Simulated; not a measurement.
```yaml
crystal:
  periodic: [false, false, false]
  atoms:
    - {symbol: Sn, position_ang: [0.680886, 0.313453, -1.556822]}
    - {symbol: Sn, position_ang: [-1.113496, -0.470166, 1.234785]}
    - {symbol: Se, position_ang: [0.908350, -1.716443, 0.104260]}
    - {symbol: Se, position_ang: [-0.475740, 1.873166, 0.217777]}
basis:
  gaussian: {orbitals: ANO-RCC-VTZP}
total_charge: -1
magnetization: {spin_polarized: true, initial_magnetization: 1}
hamiltonian: {xc: {name: B3LYP}, dispersion: d3bjatm}
outputs: {forces: true}
```

```sh
$ dft run in.yaml --threads 4 --pin off --events-out ev --progress --plain --max-ram 4787MiB
```

Output, abridged:

```
Error: YAML parse error: error: line 13 column 1: unknown field `outputs`, expected one of crystal, accuracy, basis, kpoints, hamiltonian, magnetization, projection, total_charge, correlation, batch, efield, external_charges, scf, relax, neb, saddle, md, ramp, phonons, dielectric, real_time, elastic, magnetic_configurations, gw, evaluate, workflow, output, checkpoint, execution
11 | magnetization: {spin_polarized: true, initial_magnetization: 1}
12 | hamiltonian: {xc: {name: B3LYP}, dispersion: d3bjatm}
13 | outputs: {forces: true}
```

Question: What is wrong with this run?

Answer: The input holds a key that doesn't belong there. The input was rejected before any iteration.

The calculation behind this (4 atoms in its input) lasted 0.05 s of wall time on 4 threads of Arm Neoverse V1. The host was shared, so the time is rough. The program was a development build.
